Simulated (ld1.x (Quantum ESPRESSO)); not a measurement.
# Building the PAW potential for rubidium (PBE, scalar-relativistic).

- Element: Rb
- Generator: ld1.x (Quantum ESPRESSO) 7.5
- Type: PAW
- Functional: PBE
- Relativity: scalar-relativistic
- Frozen core: [Kr]
- Valence charge: 1
- Reference configuration: 5s1 5p0
- Partial waves: 5s (bound): rcut 3.70, rcutus 4.35 bohr; 5s channel at 0.35 Ry: rcut 3.70, rcutus 4.35 bohr; 5p (bound, empty): rcut 3.45, rcutus 4.15 bohr; 5p channel at 4.8 Ry: rcut 3.45, rcutus 4.15 bohr; 4d channel at 0.2 Ry: rcut 3.30, rcutus 4.40 bohr; 4d channel at 2.7 Ry: rcut 3.30, rcutus 4.40 bohr
- Local potential: all-electron potential smoothed inside 3.85 bohr (lloc = -1)
- Core correction: Bessel-smoothed model core, default radius (core density twice the valence density)
- Augmentation charge: BESSEL, radius 2.75 bohr

All-electron outer shells of the reference configuration (PBE, scalar-relativistic, ld1.x):

```
shell  level (eV)  outermost node (bohr)  outermost maximum (bohr)
   4s      -31.89                   0.62                      1.25
   4p      -15.96                   0.64                      1.42
   5s       -2.23                   1.79                      4.38
   5p       -0.75                   2.21                      6.21
```

Question: Does the generator finish with these settings?

Answer: No. ld1.x (Quantum ESPRESSO) 7.5 stopped with "new_paw_hamiltonian: negative rho": the spherical valence density built from the smooth waves and the augmentation charge turned negative at some radius.

Time and hardware: the run behind this lasted 0.72 s of wall time on one thread (processor not recorded).
